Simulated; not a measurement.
Values are calculated unless marked as measured or tabulated.
Removal energies from the copernicium ion Cn7+, [Rn] 5f14 6d5, by Delta-SCF beside the eigenvalue of the level emptied. Level of theory: scalar-relativistic Kohn-Sham, PBEsol, spin-polarised, spherical densities, finite nucleus; Fermi nuclear charge, rms radius of each element as measured or else 0.836 A^(1/3) + 0.57 fm (a radial shooting solver on a logarithmic mesh with Libxc functionals). Open shells are filled with parallel spins first.

removed from,final configuration,Delta-SCF (eV),-eigenvalue (eV)
6d,[Rn] 5f14 6d4,104.17,96.697
6p,[Hg] 5f14 6p5 6d5,161.10,152.46
5f,[Rn] 5f13 6d5,180.56,168.20
6s,[Xe] 4f14 5d10 5f14 6s1 6p6 6d5,240.05,230.03

Timing: 5 timed runs behind this needed 0.52 to 0.59 s of wall time each (median 0.54 s), on one thread (processor not recorded).
